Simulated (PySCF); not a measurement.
Someone meant to run HF/pcseg-1 run with PySCF on isocyanic acid (CHNO), singlet, geometry from GFN2-xTB.

Here is a job for PySCF.
```python
from pyscf import gto, scf

mol = gto.Mole()
mol.atom = '''
N    -1.09019945    0.19550444    0.26322046
C     0.04813358   -0.04939770    0.01378604
O     1.14545157   -0.10550804
H    -1.82101787   -0.22808056    0.78535375
'''
mol.basis = 'pcseg-1'
mol.verbose = 4
mol.build()

mf = scf.RHF(mol)
mf.kernel()
mf.analyze()
```

What the program printed (banner, timings and long lists left out):

```
Traceback (most recent call last):
  File "input.py", line 12, in <module>
  File "site-packages/pyscf/gto/mole.py", line 2558, in build
  File "site-packages/pyscf/gto/mole.py", line 394, in format_atom
  File "site-packages/pyscf/gto/mole.py", line 394, in <listcomp>
  File "site-packages/pyscf/gto/mole.py", line 372, in str2atm
ValueError: Coordinates error in O     1.14545157   -0.10550804
```

Q: What went wrong, and how is it mended?

A: The z coordinate of atom 3 was lost. The program stops before any SCF cycle: `ValueError: Coordinates error in O     1.14545157   -0.10550804`. Mend: give three coordinates.
```diff
-O     1.14545157   -0.10550804
+    O     1.14545157   -0.10550804   -0.33882666
```
The mended run converges to -167.71999 Eh.
